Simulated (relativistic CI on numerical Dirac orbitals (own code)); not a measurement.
## Line list: Electric-dipole lines, Sg⁷⁶⁺

Computed by Dirac-Coulomb-Breit CI, separate exchange-only KLI orbitals for each configuration, QED by a radiative potential, unscaled Slater integrals (own radial code, finite nucleus).

Configuration list (outside the closed core [Ar]): 3d10 4s2, 3d10 4s 4p, 3d10 4p2, 3d10 4s 4d, 3d10 4s 4f, 3d10 4d2, 3d10 4p 4d, 3d10 4f2, 3d10 4p 4f, 3d10 4d 4f, 3d10 4s 5s, 3d10 4s 5p, 3d10 4s 5d, 3d10 4s 5f, 3d10 4s 5g, 3d10 4s 6s, 3d10 4s 6p, 3d9 4s2 4p, 3d10 4s 6d, 3d10 4s 6f, 3d10 4s 7s, 3d9 4s2 4d, 3d9 4s2 4f, 3d9 4s2 5s, 3d9 4s2 5p, 3d9 4s2 5d. Double excitations out of closed p, d and f shells are left out; levels of such configurations are missing from the list, as are those of other unlisted configurations, and high levels can miss mixing partners. These lack a partner that the ground configuration has and come out too high: 3d9 4s2 4p, 3d9 4s2 4d, 3d9 4s2 4f, 3d9 4s2 5s, 3d9 4s2 5p.

| λ vac (nm) | Lower | Upper | A (s⁻¹) | E lower (eV) | E upper (eV) |
| --- | --- | --- | --- | --- | --- |
| 0.22476 | 3d10 4s2 1S_0 [1] | 3d9 4s2 4f 1P°_1 [164] | 1.96e+15 | 0.00 | 5516.37 |
| 0.23840 | 3d10 4s2 1S_0 [1] | 3d9 4s2 4f 1P°_1 [157] | 1.60e+15 | 0.00 | 5200.71 |
| 0.49854 | 3d10 4s 4p 3P°_2 [5] | 3d10 4s 5d 3D_3 [93] | 4.70e+13 | 875.94 | 3362.89 |
| 0.53106 | 3d10 4s 4d 3D_1 [9] | 3d10 4s 5f 3F°_2 [95] | 7.95e+13 | 1153.34 | 3488.00 |
| 0.53309 | 3d10 4s 4d 3D_2 [10] | 3d10 4s 5f 3F°_3 [96] | 8.38e+13 | 1162.80 | 3488.55 |
| 0.55723 | 3d10 4s 4d 3D_3 [11] | 3d10 4s 5f 3F°_4 [97] | 9.61e+13 | 1285.80 | 3510.83 |
| 0.56051 | 3d10 4s 4d 1D_2 [12] | 3d10 4s 5f 1F°_3 [98] | 9.03e+13 | 1299.89 | 3511.87 |
| 0.61471 | 3d10 4s 4f 3F°_2 [17] | 3d10 4s 5g 3G_3 [99] | 1.58e+14 | 1566.37 | 3583.34 |
| 0.61501 | 3d10 4s 4f 3F°_3 [18] | 3d10 4s 5g 3G_4 [100] | 1.64e+14 | 1569.08 | 3585.04 |
| 0.62423 | 3d10 4s 4f 3F°_4 [19] | 3d10 4s 5g 3G_5 [101] | 1.70e+14 | 1607.51 | 3593.71 |
| 0.62575 | 3d10 4s 4f 1F°_3 [20] | 3d10 4s 5g 1G_4 [102] | 1.62e+14 | 1616.13 | 3597.49 |
| 0.66679 | 3d10 4s 4p 3P°_2 [5] | 3d10 4s 5s 3S_1 [55] | 5.63e+13 | 875.94 | 2735.35 |
| 1.2569 | 3d10 4p 4d 3F°_2 [13] | 3d10 4d2 3F_2 [35] | 1.69e+13 | 1332.63 | 2319.03 |
| 1.2617 | 3d10 4s 4p 3P°_0 [2] | 3d10 4s 4d 3D_1 [9] | 1.15e+13 | 170.70 | 1153.34 |
| 1.2677 | 3d10 4s 4p 3P°_1 [3] | 3d10 4s 4d 3D_2 [10] | 2.27e+13 | 184.77 | 1162.80 |
| 1.2678 | 3d10 4p2 3P_1 [7] | 3d10 4p 4d 3P°_1 [29] | 1.40e+13 | 1079.47 | 2057.42 |
| 1.2690 | 3d10 4p2 1D_2 [8] | 3d10 4p 4d 3F°_3 [30] | 1.09e+13 | 1081.38 | 2058.38 |
| 1.2702 | 3d10 4p2 3P_0 [4] | 3d10 4p 4d 3D°_1 [14] | 2.26e+13 | 386.94 | 1363.08 |
| 1.2776 | 3d10 4p2 3P_1 [7] | 3d10 4p 4d 3D°_2 [27] | 8.36e+12 | 1079.47 | 2049.92 |
| 1.2791 | 3d10 4p 4f 3G_4 [26] | 3d10 4d 4f 3H°_5 [60] | 1.52e+13 | 1803.32 | 2772.67 |
| 1.2801 | 3d10 4p2 1D_2 [8] | 3d10 4p 4d 3D°_2 [27] | 1.13e+13 | 1081.38 | 2049.92 |
| 1.2899 | 3d10 4p 4f 3G_3 [21] | 3d10 4d 4f 3H°_4 [52] | 1.61e+13 | 1753.76 | 2714.93 |
| 1.2911 | 3d10 4p 4d 3F°_3 [16] | 3d10 4d2 1G_4 [38] | 1.06e+13 | 1483.31 | 2443.64 |
| 1.2970 | 3d10 4p 4d 3D°_1 [14] | 3d10 4d2 3F_2 [35] | 1.65e+13 | 1363.08 | 2319.03 |
| 1.3581 | 3d10 4s 4p 3P°_2 [5] | 3d10 4p2 3P_2 [23] | 1.34e+13 | 875.94 | 1788.88 |
| 1.3583 | 3d10 4s 4d 3D_3 [11] | 3d10 4p 4d 3D°_3 [33] | 7.79e+12 | 1285.80 | 2198.57 |
| 1.3631 | 3d10 4s 4f 3F°_3 [18] | 3d10 4p 4f 3G_4 [44] | 7.49e+12 | 1569.08 | 2478.66 |
| 1.3643 | 3d10 4s 4p 3P°_0 [2] | 3d10 4p2 3P_1 [7] | 9.46e+12 | 170.70 | 1079.47 |
| 1.3725 | 3d10 4s2 1S_0 [1] | 3d10 4s 4p 1P°_1 [6] | 1.90e+13 | 0.00 | 903.32 |
| 1.3770 | 3d10 4s 4f 1F°_3 [20] | 3d10 4p 4f 1D_2 [48] | 1.39e+13 | 1616.13 | 2516.55 |
| 1.3828 | 3d10 4s 4p 3P°_1 [3] | 3d10 4p2 1D_2 [8] | 8.18e+12 | 184.77 | 1081.38 |
| 1.3844 | 3d10 4s 4d 3D_2 [10] | 3d10 4p 4d 3F°_3 [30] | 1.95e+13 | 1162.80 | 2058.38 |
| 1.3868 | 3d10 4s 4f 3F°_4 [19] | 3d10 4p 4f 3G_5 [45] | 1.29e+13 | 1607.51 | 2501.57 |
| 1.3981 | 3d10 4s 4f 1F°_3 [20] | 3d10 4p 4f 3D_3 [46] | 1.01e+13 | 1616.13 | 2502.95 |
| 1.4001 | 3d10 4s 4p 1P°_1 [6] | 3d10 4p2 3P_2 [23] | 1.35e+13 | 903.32 | 1788.88 |
| 1.4013 | 3d10 4s 4d 3D_3 [11] | 3d10 4p 4d 3F°_4 [31] | 1.37e+13 | 1285.80 | 2170.57 |
| 1.4073 | 3d10 4s 4d 1D_2 [12] | 3d10 4p 4d 3P°_2 [32] | 1.08e+13 | 1299.89 | 2180.93 |
| 2.9500 | 3d10 4p 4d 3F°_3 [30] | 3d10 4p 4f 3G_4 [44] | 2.77e+12 | 2058.38 | 2478.66 |
| 3.0250 | 3d10 4s 4p 3P°_2 [5] | 3d10 4s 4d 3D_3 [11] | 1.68e+12 | 875.94 | 1285.80 |
| 3.0263 | 3d10 4p2 3P_2 [23] | 3d10 4p 4d 3D°_3 [33] | 2.73e+12 | 1788.88 | 2198.57 |
| 3.0800 | 3d10 4p2 3P_1 [7] | 3d10 4p 4d 3P°_2 [15] | 1.45e+12 | 1079.47 | 1482.02 |
| 3.0848 | 3d10 4p2 1D_2 [8] | 3d10 4p 4d 3F°_3 [16] | 1.35e+12 | 1081.38 | 1483.31 |
| 3.1264 | 3d10 4s 4p 1P°_1 [6] | 3d10 4s 4d 1D_2 [12] | 1.47e+12 | 903.32 | 1299.89 |
| 3.1734 | 3d10 4p 4f 3G_4 [44] | 3d10 4d 4f 1H°_5 [67] | 2.55e+12 | 2478.66 | 2869.36 |
| 3.1828 | 3d10 4p 4d 3D°_3 [33] | 3d10 4d2 3F_4 [49] | 2.78e+12 | 2198.57 | 2588.11 |

Terms are leading LS components. Brackets give the number of a level in order of energy, since labels repeat. The list gives strong lines, with weight on those to low levels, without lines whose two gauges differ by over a factor of 2.5, among the lowest 180 of 202 levels, so that lines to higher ones, which can be the strongest, are missing. Levels whose partners in the same complex of configurations lie outside the list can be far off, and so can their lines. Rates are taken at the computed energies, electric ones in the length gauge.

At this charge energies of transitions that change n are usually good to better than 1 %, and those within a shell (Δn = 0) to a few per cent.

(1) From the table, what is the radiative lifetime of 3d10 4d2 3F_2?

Answers

(1) The listed rates from this level add up to about 3.34e+13 s⁻¹, 99 % of its decay; with all channels τ = 2.97e-14 s.

LS names give the leading component of a level, which can be under half, so a name can repeat, a term be missing and a line seem to break the LS rules.

Timing: the run behind this took 1.4 s of wall time on one thread of Intel Xeon 6975P-C (Granite Rapids). The host was shared with other jobs, which can slow a run.
